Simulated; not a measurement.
Basis sets compared for trans-Co(H2O)2(tfac)2 (C10H12CoF6O6). The state is a quartet with charge 0. Geometry PBE-D4/def2-SVP. The program on 4 threads of AMD EPYC 7R13 on a shared host and a share (37 GiB) of an NVIDIA H100 80GB HBM3; times are rough, and most runs start from earlier orbitals.

```xyz
35

C    -0.164   -2.289   -1.849
C    -1.023   -3.132   -2.764
C     1.254   -2.343   -1.977
C     2.131   -1.620   -1.157
C     3.648   -1.826   -1.326
C     0.166    2.288    1.852
C     1.024    3.130    2.769
C    -1.252    2.343    1.978
C    -2.128    1.621    1.155
C    -3.645    1.828    1.323
Co    0.002    0.001    0.000
F     4.257   -0.649   -1.575
F     3.959   -2.674   -2.334
F     4.176   -2.333   -0.188
F    -3.958    2.680    2.327
F    -4.254    0.651    1.577
F    -4.174    2.329    0.182
O    -0.098   -1.212    1.827
O     0.092    1.211   -1.829
O    -0.781   -1.565   -0.999
O     1.839   -0.795   -0.228
O     0.784    1.566    1.001
O    -1.836    0.797    0.226
H     0.834   -1.513    1.803
H    -0.597   -1.977    1.475
H     0.588    1.983   -1.487
H    -0.843    1.505   -1.799
H    -1.537   -2.464   -3.489
H    -1.820   -3.629   -2.174
H    -0.444   -3.886   -3.328
H     1.686   -3.015   -2.729
H     1.822    3.627    2.181
H     1.536    2.462    3.495
H     0.444    3.885    3.332
H    -1.685    3.014    2.729
```

Single mean-field runs in def2-TZVP are fitted with def2-universal-jkfit. Another isomer (quartet) lies 0.05 eV lower at PBE0-D4/def2-TZVP; other spin states weren't run for this one.

Binding counts from free atoms (C triplet, Co quartet, F doublet, O triplet, H doublet) in the same basis, without a counterpoise term.

| level | functions | energy (Eh) | HOMO (eV) | LUMO (eV) | binding per atom (eV) | wall time |
| --- | --- | --- | --- | --- | --- | --- |
| PBE-D4/def2-SVP | 399 | -2818.6614 | -4.07 | -3.49 | 4.80 | 5 s |
| PBE0-D4/def2-SVP | 399 | -2818.6844 | -6.63 | -1.76 | 4.62 | 8 s |

(1) Estimate the rows for PBE-D4/def2-TZVP (with forces), PBE0-D4/def2-TZVP.

Answers

(1) 
```tsv
level	functions	energy (Eh)	HOMO (eV)	LUMO (eV)	binding per atom (eV)	wall time
PBE-D4/def2-TZVP (with forces)	799	-2820.5294	-4.43	-3.89	4.68	14 s
PBE0-D4/def2-TZVP	799	-2820.5358	-6.79	-1.94	4.52	12 s
```
